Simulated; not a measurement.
Values are calculated unless marked as measured or tabulated.
Problem. Coherent X-ray form factor from a spherical all-electron density. Code: a radial shooting solver on a logarithmic mesh with Libxc functionals. Model: scalar-relativistic Kohn-Sham, SCAN, spin-polarised, spherical densities, finite nucleus; meta-GGA in the generalised Kohn-Sham scheme; Fermi nuclear charge, rms radius of each element as measured or else 0.836 A^(1/3) + 0.57 fm.

sin(theta)/lambda (1/angstrom),f0 (electrons)
0.05,85.142
0.1,82.739
0.15,79.233
0.2,75.165
0.25,71.000
0.3,67.034
0.4,60.083
0.5,54.254
0.6,49.173
0.8,40.752
1,34.349
1.25,28.209
1.5,23.382
2,17.045

The species is in the configuration that NIST lists as its ground one. Which atom or ion scatters so?

Solution. The thorium ion Th4+, [Rn]. Extrapolating in s^2 from the first two rows gives f0(0) = 85.9, near the electron count 86; among species with that count, the fall with angle is slower the higher Z, and the table is that of Z = 90; from so few rows the species is fixed only to a neighbour or two.

Time and hardware: the calculation behind this took 0.37 s (wall time) on one thread (processor not recorded).
